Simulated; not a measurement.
```yaml
crystal:
  periodic: [false, false, false]
  atoms:
    - {symbol: C, position_ang: [0.287086, 1.300757, 2.839930]}
    - {symbol: N, position_ang: [0.105535, 1.882942, 1.528590]}
    - {symbol: C, position_ang: [1.197129, 2.738254, 1.129048]}
    - {symbol: Hf, position_ang: [-1.548483, 1.389499, 0.525385]}
    - {symbol: Cl, position_ang: [-1.619266, 2.462426, -1.574788]}
    - {symbol: Cl, position_ang: [-3.432523, 1.651831, 1.927999]}
    - {symbol: C, position_ang: [-1.309558, -0.767471, 0.226254]}
    - {symbol: Si, position_ang: [-0.121343, -1.364371, -1.097753]}
    - {symbol: C, position_ang: [-0.944563, -1.256271, -2.777030]}
    - {symbol: C, position_ang: [0.372038, -3.144851, -0.764549]}
    - {symbol: C, position_ang: [1.433498, -0.308712, -1.093103]}
    - {symbol: H, position_ang: [1.182754, 0.666110, 2.875941]}
    - {symbol: H, position_ang: [-0.569858, 0.676487, 3.117784]}
    - {symbol: H, position_ang: [0.384541, 2.074533, 3.612386]}
    - {symbol: H, position_ang: [1.326155, 3.571585, 1.832272]}
    - {symbol: H, position_ang: [1.017414, 3.159953, 0.138021]}
    - {symbol: H, position_ang: [2.143398, 2.182513, 1.090834]}
    - {symbol: H, position_ang: [-2.300933, -1.202830, 0.032523]}
    - {symbol: H, position_ang: [-0.970370, -1.175836, 1.190332]}
    - {symbol: H, position_ang: [-1.242046, -0.231476, -3.012540]}
    - {symbol: H, position_ang: [-1.838918, -1.884286, -2.815884]}
    - {symbol: H, position_ang: [-0.265619, -1.596862, -3.563665]}
    - {symbol: H, position_ang: [1.053036, -3.517374, -1.535171]}
    - {symbol: H, position_ang: [0.876146, -3.239514, 0.201252]}
    - {symbol: H, position_ang: [-0.504871, -3.797514, -0.747363]}
    - {symbol: H, position_ang: [1.223339, 0.722974, -1.390307]}
    - {symbol: H, position_ang: [1.894115, -0.286259, -0.101504]}
    - {symbol: H, position_ang: [2.172146, -0.706237, -1.794895]}
basis:
  gaussian: {orbitals: ANO-RCC-VTZP}
total_charge: -1
magnetization: {spin_polarized: true, initial_magnetization: 5}
hamiltonian: {xc: {name: wB97}}
output: {forces: true}
```

```sh
$ dft run in.yaml --threads 11 --pin off --events-out ev --progress --plain --max-ram 174080MiB --backend cuda --devices 0, --max-vram 75GiB
```

Shortened log:

```
Functional definition: wB97
4452 factors; their error is unknown
1516 factors; integrals over basis functions are off by at most 1.8e-5 eV
mean field evaluation 1: about -451397.3170 eV, gradient 5.7e1 eV
mean field evaluation 2: about -451364.3287 eV, gradient 1.3e2 eV
mean field evaluation 4: about -451412.0109 eV, gradient 5.8e0 eV
mean field evaluation 8: about -451412.9801 eV, gradient 9.6e-1 eV
mean field evaluation 16: about -451413.2548 eV, gradient 2.3e-1 eV
mean field evaluation 32: about -451413.6849 eV, gradient 4.8e0 eV
mean field -451414.02898091 eV, -16589.1595856299 hartree, gradient 1.6e-5 eV, S^2 8.763933; 6 other end points of the search recorded, 0 dependent functions left out
reference -451414.02897726 eV, -16589.1595854958 hartree; 93, 88 occupied and 561, 566 virtual orbitals, 4452 factors
Total energy: -451414.02897726 eV, -16589.1595854958 hartree
Relativity: scalar
Atom 0 at     0.287086     1.300757     2.839930 Å, force    -0.159862    -0.298877     0.054664 eV/Å
Atom 1 at     0.105535     1.882942     1.528590 Å, force     4.920750     1.449901     2.971974 eV/Å
Atom 2 at     1.197129     2.738254     1.129048 Å, force    -0.083523     0.252808    -0.311007 eV/Å
Atom 3 at    -1.548483     1.389499     0.525385 Å, force    -3.981770     0.260956    -2.128740 eV/Å
Atom 4 at    -1.619266     2.462426    -1.574788 Å, force     0.048744     0.702515    -1.351875 eV/Å
Atom 5 at    -3.432523     1.651831     1.927999 Å, force    -0.901896     0.161152     0.688609 eV/Å
Atom 6 at    -1.309558    -0.767471     0.226254 Å, force     0.241174    -4.166032    -0.063720 eV/Å
Atom 7 at    -0.121343    -1.364371    -1.097753 Å, force     0.972712     0.958864    -1.054353 eV/Å
Atom 8 at    -0.944563    -1.256271    -2.777030 Å, force    -0.123807    -0.030198     0.021993 eV/Å
Atom 9 at     0.372038    -3.144851    -0.764549 Å, force    -0.336196    -0.127082     0.459678 eV/Å
Atom 10 at     1.433498    -0.308712    -1.093103 Å, force    -0.153634    -0.003876     0.007683 eV/Å
Atom 11 at     1.182754     0.666110     2.875941 Å, force     0.093006     0.149837    -0.010333 eV/Å
Atom 12 at    -0.569858     0.676487     3.117784 Å, force    -0.039511     0.040453    -0.140859 eV/Å
Atom 13 at     0.384541     2.074533     3.612386 Å, force     0.185140     0.112725    -0.125732 eV/Å
Atom 14 at     1.326155     3.571585     1.832272 Å, force     0.025294    -0.149302     0.183788 eV/Å
Atom 15 at     1.017414     3.159953     0.138021 Å, force    -0.189905    -0.079443    -0.031822 eV/Å
Atom 16 at     2.143398     2.182513     1.090834 Å, force    -0.053155    -0.111441     0.243676 eV/Å
Atom 17 at    -2.300933    -1.202830     0.032523 Å, force    -0.347342     0.457332     0.070727 eV/Å
Atom 18 at    -0.970370    -1.175836     1.190332 Å, force    -0.098565     0.360236     0.479838 eV/Å
Atom 19 at    -1.242046    -0.231476    -3.012540 Å, force     0.006776     0.050370     0.092952 eV/Å
Atom 20 at    -1.838918    -1.884286    -2.815884 Å, force    -0.034061    -0.015434    -0.036707 eV/Å
Atom 21 at    -0.265619    -1.596862    -3.563665 Å, force     0.033239    -0.042029     0.028691 eV/Å
Atom 22 at     1.053036    -3.517374    -1.535171 Å, force    -0.029834     0.182521    -0.061298 eV/Å
Atom 23 at     0.876146    -3.239514     0.201252 Å, force     0.013697     0.013248    -0.023397 eV/Å
Atom 24 at    -0.504871    -3.797514    -0.747363 Å, force     0.005172    -0.075783    -0.003634 eV/Å
Atom 25 at     1.223339     0.722974    -1.390307 Å, force    -0.087984     0.035028    -0.027191 eV/Å
Atom 26 at     1.894115    -0.286259    -0.101504 Å, force     0.047565    -0.062839     0.039700 eV/Å
Atom 27 at     2.172146    -0.706237    -1.794895 Å, force     0.027774    -0.025608     0.026696 eV/Å
Dipole moment:    -0.883360    -0.046241    -1.202624 e Å
```

In this input the spin is set far too high for this molecule. The run converged. The result belongs to that input, not to the molecule as meant.
